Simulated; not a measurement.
Two members of one family (Series GeH2X2), computed with an electronic-structure code in the gas phase. Binding counts from free atoms in the multiplicity of their measured ground term, without zero-point energy. A dash marks a value that wasn't run or was left out as unsound. The structures are stationary points that may keep the symmetry of their start.

First: Ge(eta1-allyl)2H2 (singlet, charge 0, PBE-D4/def2-SVP geometry).

```
atom   x (Å)   y (Å)   z (Å)
 Ge1   0.286  -0.229   0.136
  C2   0.292   1.762   0.229
  C3   1.462   2.262   1.012
  C4   2.570   2.830   0.497
  H5  -0.671   2.059   0.697
  H6   0.300   2.143  -0.813
  H7   1.409   2.112   2.106
  H8   2.680   3.001  -0.588
  H9   3.406   3.145   1.140
 C10  -1.377  -0.890  -0.745
 C11  -1.329  -2.370  -0.949
 C12  -2.002  -3.287  -0.226
 H13  -1.460  -0.346  -1.711
 H14  -2.233  -0.589  -0.108
 H15  -0.646  -2.725  -1.744
 H16  -2.692  -2.991   0.583
 H17  -1.888  -4.365  -0.418
 H18   0.364  -0.821   1.572
 H19   1.528  -0.701  -0.671
```

```json
{"level": "PBE-D4/def2-SVP", "HOMO (eV)": "-5.59", "LUMO (eV)": "-0.98", "gap (eV)": "4.61", "vertical IE (eV)": "–", "vertical triplet (eV)": "–", "binding per atom (eV)": "4.17"}
{"level": "PBE-D4/def2-TZVP", "HOMO (eV)": "-5.67", "LUMO (eV)": "-1.17", "gap (eV)": "4.51", "vertical IE (eV)": "8.00", "vertical triplet (eV)": "3.99", "binding per atom (eV)": "4.14"}
{"level": "r2SCAN-D4/def2-TZVP", "HOMO (eV)": "-5.85", "LUMO (eV)": "-0.96", "gap (eV)": "4.89", "vertical IE (eV)": "–", "vertical triplet (eV)": "3.79", "binding per atom (eV)": "4.07"}
{"level": "PBE0-D4/def2-SVP", "HOMO (eV)": "-6.66", "LUMO (eV)": "-0.01", "gap (eV)": "6.65", "vertical IE (eV)": "–", "vertical triplet (eV)": "–", "binding per atom (eV)": "4.12"}
{"level": "PBE0-D4/def2-TZVP", "HOMO (eV)": "-6.70", "LUMO (eV)": "-0.20", "gap (eV)": "6.50", "vertical IE (eV)": "8.29", "vertical triplet (eV)": "3.95", "binding per atom (eV)": "4.09"}
```

Second: GeH2(OiPr)2 (singlet, charge 0, PBE-D4/def2-SVP geometry).

```
atom   x (Å)   y (Å)   z (Å)
 Ge1   0.322   0.573  -1.601
  H2   1.447   1.603  -1.869
  H3  -0.506   0.057  -2.804
  O4  -0.920   1.279  -0.512
  C5  -0.520   2.084   0.609
  C6  -1.013   1.419   1.893
  C7  -1.087   3.490   0.421
  H8   0.595   2.155   0.658
  H9  -2.115   1.297   1.859
 H10  -0.754   2.024   2.785
 H11  -0.558   0.416   2.010
 H12  -0.693   3.949  -0.508
 H13  -2.192   3.445   0.337
 H14  -0.825   4.148   1.274
 O15   1.179  -0.791  -0.806
 C16   0.525  -2.059  -0.646
 C17   0.500  -2.414   0.839
 C18   1.267  -3.097  -1.486
 H19  -0.531  -1.999  -1.010
 H20   1.534  -2.441   1.240
 H21   0.031  -3.406   1.007
 H22  -0.074  -1.658   1.410
 H23   1.248  -2.819  -2.559
 H24   2.328  -3.153  -1.166
 H25   0.813  -4.103  -1.378
```

Q: Estimate the same table for the second.

A: 
```
              level  HOMO (eV)  LUMO (eV)  gap (eV)  vertical IE (eV)  vertical triplet (eV)  binding per atom (eV)
    PBE-D4/def2-SVP      -6.01       0.06      6.06                 –                      –                   4.09
   PBE-D4/def2-TZVP      -6.14      -0.25      5.89              8.79                   5.86                   4.05
r2SCAN-D4/def2-TZVP      -6.46       0.12      6.58                 –                   6.16                   3.99
   PBE0-D4/def2-SVP      -7.59       1.02      8.61                 –                      –                   4.03
  PBE0-D4/def2-TZVP      -7.67       0.68      8.36              9.32                      –                   3.99
```

Wall times with 19 to 25 atoms in the input: PBE-D4/def2-SVP single point (2 runs), 2.1 to 3.3 s each on 2 to 4 threads, plus one NVIDIA H100 GPU for one of the runs; PBE0-D4/def2-SVP single point (2 runs), 3.3 to 3.5 s each on 2 to 4 threads, plus one NVIDIA H100 GPU for one of the runs; r2SCAN-D4/def2-TZVP single point (4 runs), 5 to 19 s each on 2 to 4 threads, plus one NVIDIA H100 GPU for 2 of the runs; PBE-D4/def2-TZVP single point (7 runs), 3.1 to 9.5 s each on 2 to 4 threads, plus one NVIDIA H100 GPU for 4 of the runs; PBE0-D4/def2-TZVP single point (7 runs), 7 to 20 s each on 2 to 4 threads, plus one NVIDIA H100 GPU for 4 of the runs; PBE-D4/def2-SVP relaxation (2 runs), 22 to 50 s each on 2 to 4 threads, plus one NVIDIA H100 GPU for one of the runs. They ran on 2 to 4 threads of AMD EPYC 7R13 or Arm Neoverse V2, plus one NVIDIA H100 GPU for 13 of the runs. This isn't a like-for-like benchmark. The hosts and some GPUs were shared, so the times are rough. The program was a development build.
